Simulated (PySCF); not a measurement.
Geometry (Å), atoms numbered from 1 in this order:
```xyz
20

Si    1.7911    1.1706    0.7311
P     1.7376   -0.3653   -0.9214
Si    2.5738   -2.0811    0.2816
Si   -0.4482   -0.9261   -0.7357
C    -1.5024    0.5721   -1.0754
C    -2.9224    0.6341   -0.5646
C    -1.8803    1.5048    0.0523
H     1.2674    2.4675    0.2095
H     0.9963    0.7713    1.9357
H     3.2172    1.3516    1.1424
H     4.0439   -1.8756    0.4480
H     2.3358   -3.3441   -0.4809
H     1.9479   -2.2098    1.6357
H    -0.6962   -2.0252   -1.7192
H    -0.7838   -1.4299    0.6373
H    -1.3265    1.0530   -2.0445
H    -3.3050   -0.2089    0.0196
H    -3.6706    1.0976   -1.2136
H    -1.5422    1.2631    1.0650
H    -1.9010    2.5762   -0.1635
```

Geometry: PBE0-D3(BJ)/def2-SVP; GIAO absolute shieldings from PySCF, gas phase, non-relativistic, averaged over equivalent atoms.

At B3LYP/pcSseg-1 (212 basis functions, 31 s wall time on 1 thread of an Intel Xeon 6975P-C, shared host):
```csv
atoms,σ (ppm)
Si4,353.0
Si1/Si3,403.6
P2,643.5
C6/C7,173.8
C5,184.4
H8/H9/H10/H11/H12/H13,27.37
H14/H15,27.38
H18/H20,30.66
H17/H19,31.10
H16,31.69
```

Problem. Predict the values at PBE0/pcSseg-1 on the same geometry.

Solution. 
```json
{"atoms": "Si4", "σ at PBE0/pcSseg-1": "369.2", "change": "+16.2"}
{"atoms": "Si1/Si3", "σ at PBE0/pcSseg-1": "419.0", "change": "+15.4"}
{"atoms": "P2", "σ at PBE0/pcSseg-1": "673.6", "change": "+30.1"}
{"atoms": "C6/C7", "σ at PBE0/pcSseg-1": "178.9", "change": "+5.1"}
{"atoms": "C5", "σ at PBE0/pcSseg-1": "190.1", "change": "+5.7"}
{"atoms": "H8/H9/H10/H11/H12/H13", "σ at PBE0/pcSseg-1": "27.17", "change": "-0.20"}
{"atoms": "H14/H15", "σ at PBE0/pcSseg-1": "27.18", "change": "-0.20"}
{"atoms": "H18/H20", "σ at PBE0/pcSseg-1": "30.53", "change": "-0.13"}
{"atoms": "H17/H19", "σ at PBE0/pcSseg-1": "30.98", "change": "-0.12"}
{"atoms": "H16", "σ at PBE0/pcSseg-1": "31.55", "change": "-0.14"}
```

The largest change is at P2 (phosphorus bonded to 3 Si). Cost: 212 basis functions, 31 s wall time on 1 thread of an Intel Xeon 6975P-C, shared host.
